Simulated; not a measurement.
Reactions of C3H9BO (`CC(C)BO`).

Gas-phase electronic energies from the program, PBE0-D4/def2-TZVP geometries. CCSD(T)/CBS is the MP2 limit (def2-TZVPP, def2-QZVPP) plus CCSD(T) − MP2 in def2-TZVPP, frozen cores. This one scheme is used for every species. DFT in def2-TZVPP. No spin–orbit coupling; open shells (•) take unrestricted orbitals. Each species was taken in one conformer, which may not be the lowest.

```tsv
reaction	CCSD(T)/CBS(def2) (eV)
`CC(C)BO` + `N#CO` → `N#COBO` + `CCC`	-1.37
`CC(C)BO` + H₂S → `CC(C)BS` + H₂O	0.42
`CC(C)BO` + H₂ → `BC(C)C` + H₂O	1.28
`CC(C)BO` + `CCCCC` → `CCCCCC(C)C` + `BO`	0.30
`CC(C)BO` + `N=CO` → `CC(=N)O` + `CCBO`	-0.28
`CC(C)BO` → `[BH]O`• + `C[CH]C`•	?
`CC(C)BO` → `BO` + `C=CC`	1.37
`CC(C)BO` + `O[SiH2]F` → `OB[SiH](O)F` + `CCC`	?
`CC(C)BO` + `[SiH3]N[SiH3]` → `OBN([SiH3])[SiH3]` + `CCC`	-1.23
`CC(C)BO` + HCl → `CC(C)BCl` + H₂O	?
```

**Question.** Fill in the missing values. (An estimate is asked.)

**Answer.** The calculation gave: `CC(C)BO` → `[BH]O`• + `C[CH]C`•: +4.41 eV; `CC(C)BO` + `O[SiH2]F` → `OB[SiH](O)F` + `CCC`: +0.27 eV; `CC(C)BO` + HCl → `CC(C)BCl` + H₂O: +0.37 eV.

Largest T1 diagnostic: 0.016, for `[BH]O`•.

Wall-clock times of runs on species here: PBE0-D4/def2-TZVP vibrational analysis (21 runs), 0.15 s to 5.3 min each. They ran on 2 to 4 threads of various AMD EPYC and Arm Neoverse processors (where recorded). Some shared hosts; development build.
